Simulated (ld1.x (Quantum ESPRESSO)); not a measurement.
## At (Z = 85), TM: configuration errors across variants

```json
{"Element": "At (Z = 85)", "Generator": "ld1.x (Quantum ESPRESSO) 7.5", "Type": "norm-conserving Troullier–Martins (Kleinman–Bylander form)", "Functional": "LDA (PZ)", "Relativity": "fully relativistic", "Frozen core": "[Xe] 4f14 5d10", "Valence charge": "7", "Reference configuration": "6s2 6p5", "Partial waves": "6p (bound): rc 1.90 bohr; 6s (bound): rc 1.80 bohr", "Local potential": "the s channel", "Core correction": "Bessel-smoothed model core inside 1.10 bohr"}
```

Open shells are filled in proportion to 2j + 1 (rel_dist='average').

All-electron excitation energies from the reference (eV): (1) 6s2 6p4 10.915; (2) 6s2 6p3 30.116; (3) 6s2 6p2 58.342; (4) 6s2 6p1 96.175; (5) 6s2 6p5.3 -1.799; (6) 6s2 6p4.5 4.476; (7) 6s1 6p5 24.183.

A true bound ghost makes a file unfit for plane-wave use even where its test errors are small: the radial tests pick states by their node count and pass the ghost by.

Errors AE − PS in meV (a dash: test not solved or not reliable):

```tsv
change	(1)	(2)	(3)	(4)	(5)	(6)	(7)	bound ghosts
base	-2.8	-23	-89	-250	-0.1	-0.4	-28	none
all radii but the core radius scaled by about 0.75 (s 1.34, p 1.42 bohr)	-4.8	-32	-104	-242	-0.4	-0.7	-34	p3/2, p1/2
all radii but the core radius scaled by about 0.83 (s 1.48, p 1.58 bohr)	-3.2	-26	-103	-288	-0.2	-0.4	-26	p1/2, p3/2
all radii but the core radius scaled by about 0.95 (s 1.72, p 1.80 bohr)	-2.7	-23	-90	-257	-0.1	-0.3	-25	none
all radii but the core radius scaled by about 1.12 (s 2.02, p 2.14 bohr)	-2.9	-22	-84	-232	-0.1	-0.4	-35	none
all radii but the core radius scaled by about 1.18 (s 2.12, p 2.24 bohr)	-2.6	-21	-80	-223	-0.1	-0.3	-38	none
all radii but the core radius scaled by about 1.38 (s 2.48, p 2.62 bohr)	-0.4	-11	-59	-193	0.0	+0.2	-50	none
```

(1) Give the same row for: all radii but the core radius scaled by about 1.30 (s 2.34, p 2.48 bohr).

Results:

(1) -1.4, -15, -67, -203, 0.0, -0.1, -45; bound ghosts: none.

Timing: 8 timed runs behind this needed 1.9 to 2.1 s of wall time each (median 2 s), on one thread (processor not recorded).
